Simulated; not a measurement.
Compare A (`C[Si](O)(F)S`) with its isomer B (`O[SiH](F)CS`).

Computed with an electronic-structure code on PBE0-D4/def2-TZVP structures; ΔE is electronic, products minus reactants. CCSD(T)/CBS adds triple-zeta CCSD(T) − MP2 to the extrapolated MP2 energy (def2 sets, frozen cores). Functionals use def2-TZVPP. B3LYP here is the variant with VWN-RPA as its local correlation; programs differ in this. Each species was taken in one conformer, which may not be the lowest.

A:

Z-matrix (Å, degrees):
```
C
Si 1 1.845
H 1 1.093 2 110.3
H 1 1.092 2 110.8 3 -119.6
H 1 1.092 2 110.6 3 120.0
O 2 1.635 1 114.6 3 -63.4
F 2 1.602 1 107.9 3 54.7
S 2 2.118 1 108.8 3 175.5
H 6 0.959 2 117.2 1 92.3
H 8 1.344 2 93.4 1 166.8
```

B:

Z-matrix (Å, degrees):
```
Si
F 1 1.598
C 1 1.869 2 106.2
O 1 1.629 2 110.5 3 121.5
H 1 1.477 2 108.0 3 -122.4
S 3 1.822 1 111.3 2 82.7
H 3 1.091 1 113.3 2 -152.8
H 3 1.093 1 109.5 2 -33.5
H 4 0.961 1 115.7 2 -66.9
H 6 1.343 3 96.7 1 75.2
```

(1) Which isomer does CCSD(T)/CBS put lower? Give the gap. (An estimate is asked.)

(2) Give E(B) − E(A) in kJ/mol with HF/def2-TZVPP, PBE-D4, CCSD(T)/def2-TZVPP, MP2/def2-TZVPP, PBE0-D4, ωB97M-V, B3LYP. (Estimate.)

Largest T1 diagnostic: 0.011.

## Answers

(1) The program gave: A, by 125.7 kJ/mol.

(2) The program gave: HF/def2-TZVPP 126.5, PBE-D4 125.3, CCSD(T)/def2-TZVPP 124.6, MP2/def2-TZVPP 128.3, PBE0-D4 128.3, ωB97M-V 127.2, B3LYP 124.7. None reverses the order clearly.

From PBE to PBE0 (25 % exact exchange), in def2-TZVPP and without D4, E(B) − E(A) moves by +3.1 kJ/mol.

Wall-clock times of runs on species here (10 atoms): PBE-D4/def2-TZVPP single point (2 runs), 1.9 to 2.4 s each; B97M-V/def2-TZVPP single point, 9 s; PBE0-D4/def2-TZVP relaxation (2 runs), 33 to 40 s each; PBE0-D4/def2-TZVP vibrational analysis, 2.2 min. They ran on 4 threads of Arm Neoverse V1 or Arm Neoverse V2. The hosts were shared with other jobs. The program was a development build.
